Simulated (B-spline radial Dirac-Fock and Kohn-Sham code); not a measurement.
## Binding energies of U⁶³⁺

System: uranium as U⁶³⁺, configuration [Ar] 3d10 4s1; nuclear rms radius 5.8571 fm (A = 238).

Calculated with a radial atomic solver, using Dirac-Fock energy differences between relaxed states, corrected for Breit and QED terms. The model has no electron correlation. Energies are counted from the vacuum level. Not every subshell is listed.

All terms are in eV, carry their sign (relaxation lowers the binding energy) and add up to the binding energy; ⟨r⟩ is the mean radius of the orbital in the initial state.

```csv
subshell,−ε (Koopmans),relaxation,Breit,QED,binding energy,⟨r⟩ (bohr)
K (1s),120446.2,-60.52,-477.69,-256.77,119651.2,0.014
L1 (2s),25844.7,-22.56,-60.66,-42.83,25718.6,0.056
L2 (2p1/2),25055.4,-25.88,-99.51,-3.52,24926.4,0.046
L3 (2p3/2),21202.0,-20.75,-53.65,-5.74,21121.8,0.056
M2 (3p1/2),8955.6,-4.24,-22.28,-1.29,8927.8,0.135
M3 (3p3/2),8016.1,-3.12,-11.71,-1.73,7999.5,0.152
M4 (3d3/2),7492.2,-4.64,-10.54,0.56,7477.6,0.131
M5 (3d5/2),7299.9,-4.11,-7.33,0.09,7288.6,0.136
N1 (4s),4606.3,-0.27,-4.83,-3.67,4597.5,0.284
```

For the deepest level, K (1s), the Breit terms make up -0.399 % of the binding energy, QED -0.215 % and orbital relaxation -0.051 %.

Going to the tabulated ground configuration of the next ion removes an electron from N1 (4s), computed at 4597.5 eV. NIST lists 4598 ± 5 eV as the ionisation energy of this species (semi-empirical), +0.49 eV from the computed value, within the stated uncertainty.
